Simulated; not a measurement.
Q: The uranium ion U11+, configuration [Hg] 6p1. Calculated with a radial shooting solver on a logarithmic mesh with Libxc functionals: Dirac Kohn-Sham, exchange-only PBE, spin-unpolarised, spherical densities, finite nucleus; open shells fill j = l - 1/2 first; Fermi nuclear charge, rms radius 5.8571 fm. Some entries of the table are withheld. Estimate them.

orbital  occ.  eigenvalue (Ry)  <r> (bohr)
1s1/2       2              (1)     0.01366
2s1/2       2        -1599.622     0.05655
2p1/2       2        -1544.575     0.04577
2p3/2       4        -1263.307     0.05599
3s1/2       2        -412.7673      0.1472
3p1/2       2        -387.3627      0.1382
3p3/2       4        -322.5577      0.1566
3d3/2       4        -281.6971      0.1351
3d5/2       6        -268.5432      0.1405
4s1/2       2        -113.9880      0.3200
4p1/2       2        -102.4705      0.3182
4p3/2       4        -85.55522      0.3546
4d3/2       4        -67.04272         (2)
4d5/2       6        -63.92801         (3)
4f5/2       6        -39.61196      0.3513
4f7/2       8        -38.79887      0.3567
5s1/2       2        -34.32322      0.6644
5p1/2       2        -29.81284         (4)
5p3/2       4        -25.72739         (5)
5d3/2       4        -19.00396      0.8431
5d5/2       6        -18.37069      0.8670
6s1/2       2        -13.78741       1.324
6p1/2       1              (6)       1.412
6p3/2       0              (7)       1.538

A: 
(1) 1s1/2 eigenvalue (Ry): -8511.938
(2) 4d3/2 <r> (bohr): 0.3513
(3) 4d5/2 <r> (bohr): 0.3623
(4) 5p1/2 <r> (bohr): 0.6895
(5) 5p3/2 <r> (bohr): 0.7643
(6) 6p1/2 eigenvalue (Ry): -12.19727
(7) 6p3/2 eigenvalue (Ry): -11.13575

Timing: the run behind this needed 0.18 s on one thread (processor not recorded).
